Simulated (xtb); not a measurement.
C2H7O2, SMILES C(CO)[OH2+], charge +1. All values are semi-empirical tight-binding results from xtb (GFN2-xTB unless named), good for trends rather than for accurate numbers. Geometry: GFN2-xTB. The isomer is the one that the SMILES or the coordinates give; other isomers of the formula were not compared. Other conformers were not sampled.

Optimised geometry:

```xyz
11

O      0.9593    -0.3742    -0.8517
C      0.6594     0.8041    -0.1057
C     -0.7806     0.5685     0.3768
O     -0.8362    -0.8677     0.6203
H      1.9060    -0.4534    -1.0154
H      1.3416     0.9071     0.7431
H      0.7210     1.6954    -0.7328
H     -0.9979     1.0946     1.3061
H     -1.5000     0.8515    -0.3926
H     -0.0414    -1.1374    -0.0325
H     -1.6867    -1.2581     0.3483
```
Charge +1, spin multiplicity 1.

**Question.** Estimate the properties. (An estimate is asked for; the answer gives what the named calculation found.)

**Answer.** 
```json
{
 "orbital_gap": "9.30 eV",
 "zero_point_energy": "57.6 kcal/mol",
 "G − E(el) at 298.15 K (modified RRHO)": "40.6 kcal/mol",
 "static polarisability (D4 model)": "36.4 bohr³",
 "solvation energy, GFN2-xTB/ALPB(water)": "-73.3 kcal/mol",
 "solvation energy, GFN2-xTB/ALPB(methanol)": "-67.2 kcal/mol"
}
```

Computed IR lines (harmonic; lines under 4 % of the strongest left out, lines within 3 cm⁻¹ merged):
ν (cm⁻¹): 276 (w), 451 (m), 972 (m), 1019 (w), 1064 (m), 1085 (w), 1109 (w), 1177 (w), 1194 (m), 1209 (w), 1270 (m), 1319 (m), 1330 (w), 2019 (vs), 3373 (m), 3534 (w) (against the strongest line: vs over 80 %, s over 45 %, m over 15 %, w over 4 %, vw less)

Computed atomic charges and the Wiberg bond orders between heavy atoms:
charges (e) O1 -0.41, C2 0.04, C3 0.02, O4 -0.25, H5 0.34, H6 0.09, H7 0.10, H8 0.13, H9 0.11, H10 0.43, H11 0.39. Bond orders O1–C2 0.98, C2–C3 1.00, C3–O4 0.90.
